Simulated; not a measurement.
Calculated with an electronic-structure code (gas phase, PBE0-D4/def2-TZVP geometries, no zero-point term in ΔE). CCSD(T)/CBS is the MP2 limit (def2-TZVPP, def2-QZVPP) plus CCSD(T) − MP2 in def2-TZVPP, frozen cores. Functionals use def2-TZVPP. B3LYP here is the variant with VWN-RPA as its local correlation; programs differ in this. HSE06 is defined as in plane-wave codes. For Se outer-core shells are correlated without core-valence functions, which leaves a few kJ/mol of doubt a bond. Scalar relativity is left out up to krypton. One conformer a species, not always the lowest.

Consider the redistribution: `O[SiH](O)S` + `C#C[SeH]` → `O[SiH2]S` + `OC#C[SeH]`.

| level | ΔE (kcal/mol) | difference from CCSD(T)/CBS |
| --- | --- | --- |
| LDA (SPW92) | 41.2 | -9.3 |
| revPBE-D4 | 42.7 | -7.8 |
| B3LYP-D4 | 46.3 | -4.2 |
| r2SCAN0-D4 | 47.1 | -3.4 |
| CAM-B3LYP-D4 | 47.1 | -3.4 |
| PBE | 41.9 | -8.6 |
| BLYP | 44.2 | -6.3 |
| HSE06 | 43.5 | -7.0 |
| MP2/def2-SVP | 42.7 | -7.8 |
| CCSD/def2-TZVPP | 49.4 | -1.1 |
| CCSD(T)/CBS | 50.5 | 0 |

Largest T1 diagnostic among the species: 0.012.

The D4 term adds +0.8 kcal/mol with B3LYP and +0.4 kcal/mol with PBE0; it sums over pairs of atoms, weighted by their polarisabilities, and B3LYP, whose exchange is more repulsive, gets the larger term. At CCSD(T), def2-SVP lies −9.4 kcal/mol from the extrapolated value and def2-TZVPP −1.3 kcal/mol. From BLYP to BHLYP (50 % exact exchange), in def2-TZVPP and without D4, ΔE moves by +3.4 kcal/mol.

CCSD(T)/CBS has its own doubt, a few kJ/mol and more with outer-core shells, so smaller differences from it don't rank the levels.

Wall-clock times of runs on species here (5 to 8 atoms): revPBE-D4/def2-TZVPP single point (4 runs), 1.1 to 3.2 s each; PBE0-D4/def2-TZVPP single point (4 runs), 1.5 to 4.7 s each; MP2/def2-QZVPP single point (4 runs), 8 to 23 s each; PBE0-D4/def2-TZVP vibrational analysis (4 runs), 39 s to 1.9 min each. They ran on 2 threads of various AMD EPYC and Arm Neoverse processors. The hosts were shared, so the times are rough. The program was a development build.
